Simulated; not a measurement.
Program: an electronic-structure code.

input.yaml

```yaml
crystal:
  periodic: [false, false, false]
  atoms:
    - { symbol: Ge, position_ang: [0.214385, -0.003276, 0.006551] }
    - { symbol: Cl, position_ang: [0.902714, -0.356649, 2.046546] }
    - { symbol: H, position_ang: [1.467754, 0.217562, -0.840855] }
    - { symbol: H, position_ang: [-0.638018, 1.265283, 0.051123] }
    - { symbol: C, position_ang: [-0.802742, -1.564357, -0.560707] }
    - { symbol: H, position_ang: [-1.65439, -1.721301, 0.101411] }
    - { symbol: H, position_ang: [-1.171421, -1.423172, -1.578456] }
    - { symbol: H, position_ang: [-0.173781, -2.454389, -0.536613] }
basis:
  gaussian: { orbitals: def2-SVP }
hamiltonian:
  xc: hf
neb:
  order_check: false
  images: 7
  f_tol: 0.05
  max_iterations: 8
  final_atoms:
    - { symbol: Ge, position_ang: [-0.13947024, 0.14039661, -1.08583939] }
    - { symbol: Cl, position_ang: [1.54752467, -0.03114633, 1.67602137] }
    - { symbol: H, position_ang: [2.63394352, 0.2695249, 1.08415509] }
    - { symbol: H, position_ang: [-1.1657275, 1.01090064, -0.24875359] }
    - { symbol: C, position_ang: [-1.03482721, -1.61145676, -0.72411567] }
    - { symbol: H, position_ang: [-1.2615089, -1.7558615, 0.33387954] }
    - { symbol: H, position_ang: [-1.99069452, -1.60825618, -1.26113909] }
    - { symbol: H, position_ang: [-0.44473882, -2.45440038, -1.08520826] }
  initial_path:
    images:
      - { positions_ang: [[0.214385, -0.003276, 0.006551], [0.902714, -0.356649, 2.046546], [1.467754, 0.217562, -0.840855], [-0.638018, 1.265283, 0.051123], [-0.802742, -1.564357, -0.560707], [-1.65439, -1.721301, 0.101411], [-1.171421, -1.423172, -1.578456], [-0.173781, -2.454389, -0.536613]] }
      - { positions_ang: [[0.16271297, -0.00282236, 0.00381173], [1.01630962, -0.26833308, 2.03600042], [1.53795277, 0.15859827, -0.58708062], [-0.65578927, 1.26588211, -0.09375564], [-0.83497867, -1.57205413, -0.58251248], [-1.59998936, -1.81513184, 0.12701123], [-1.30069147, -1.39213959, -1.53485232], [-0.1810256, -2.41429839, -0.67962232]] }
      - { positions_ang: [[0.11104095, -0.00236871, 0.00107247], [1.12990525, -0.18001715, 2.02545485], [1.60815155, 0.09963454, -0.33330624], [-0.67356053, 1.26648121, -0.23863427], [-0.86721534, -1.57975125, -0.60431796], [-1.54558873, -1.90896268, 0.15261145], [-1.42996193, -1.36110719, -1.49124864], [-0.18827021, -2.37420778, -0.82263165]] }
      - { positions_ang: [[0.05936892, -0.00191507, -0.0016668], [1.24350087, -0.09170123, 2.01490927], [1.67835032, 0.04067081, -0.07953186], [-0.6913318, 1.26708032, -0.38351291], [-0.89945201, -1.58744838, -0.62612345], [-1.49118809, -2.00279352, 0.17821168], [-1.5592324, -1.33007478, -1.44764496], [-0.19551481, -2.33411717, -0.96564097]] }
      - { positions_ang: [[0.0076969, -0.00146142, -0.00440606], [1.35709649, -0.0033853, 2.00436369], [1.7485491, -0.01829292, 0.17424252], [-0.70910307, 1.26767943, -0.52839155], [-0.93168868, -1.5951455, -0.64792893], [-1.43678746, -2.09662435, 0.2038119], [-1.68850287, -1.29904237, -1.40404127], [-0.20275942, -2.29402656, -1.1086503]] }
      - { positions_ang: [[-0.02909489, 0.03400309, -0.27476439], [1.40470354, -0.01032556, 1.92227811], [1.9698977, 0.05366154, 0.40172066], [-0.82325918, 1.20348473, -0.45848206], [-0.95747331, -1.59922332, -0.66697562], [-1.39296782, -2.01143364, 0.23632881], [-1.76405078, -1.37634582, -1.36831573], [-0.26325427, -2.33412002, -1.10278979]] }
      - { positions_ang: [[-0.06588667, 0.06946759, -0.54512273], [1.45231058, -0.01726582, 1.84019253], [2.19124631, 0.12561599, 0.6291988], [-0.93741529, 1.13929004, -0.38857257], [-0.98325794, -1.60330113, -0.6860223], [-1.34914818, -1.92624293, 0.26884572], [-1.83959869, -1.45364927, -1.33259018], [-0.32374912, -2.37421347, -1.09692928]] }
      - { positions_ang: [[-0.10267846, 0.1049321, -0.81548106], [1.49991763, -0.02420607, 1.75810695], [2.41259491, 0.19757044, 0.85667695], [-1.0515714, 1.07509534, -0.31866308], [-1.00904257, -1.60737894, -0.70506899], [-1.30532854, -1.84105222, 0.30136263], [-1.9151466, -1.53095273, -1.29686463], [-0.38424397, -2.41430692, -1.09106877]] }
      - { positions_ang: [[-0.13947024, 0.14039661, -1.08583939], [1.54752467, -0.03114633, 1.67602137], [2.63394352, 0.2695249, 1.08415509], [-1.1657275, 1.01090064, -0.24875359], [-1.03482721, -1.61145676, -0.72411567], [-1.2615089, -1.7558615, 0.33387954], [-1.99069452, -1.60825618, -1.26113909], [-0.44473882, -2.45440038, -1.08520826]] }
  n_images: 5
```

Launched with:

```bash
$ dft run input.yaml --threads 1 --pin off --max-ram 2048MiB --backend cpu --events-out ev --progress --plain --runs-dir out
```

**Question.** What does the program answer?

**Answer.** The input was rejected before any iteration.

```
Error: YAML parse error: error: line 41 column 3: unknown field `n_images`, expected one of images, spring, climbing, order_check, relax_end_points, f_tol, exx_force_gate, max_iterations, max_displacement, density_extrapolation, optimiser, initial_path, freeze_fraction, magnetization_jump, magnetization_bend, levels_near_fermi, parallel_images, constraints, final_atoms
  --> <input>:41:3
   |
39 |       - { positions_ang: [[-0.10267846, 0.1049321, -0.81548106], [1…
40 |       - { positions_ang: [[-0.13947024, 0.14039661, -1.08583939], […
41 |   n_images: 5
   |   ^ unknown field `n_images`, expected one of images, spring, climbing, order_check, relax_end_points, f_tol, exx_force_gate, max_iterations, max_displacement, density_extrapolation, optimiser, initial_path, freeze_fraction, magnetization_jump, magnetization_bend, levels_near_fermi, parallel_images, constraints, final_atoms
```

Time and hardware: the run behind this (8 atoms in its input) lasted 0.02 s of wall time on one thread of AMD EPYC 9R45 (Zen 5). The host was shared, so the time is rough. The program was a development build.
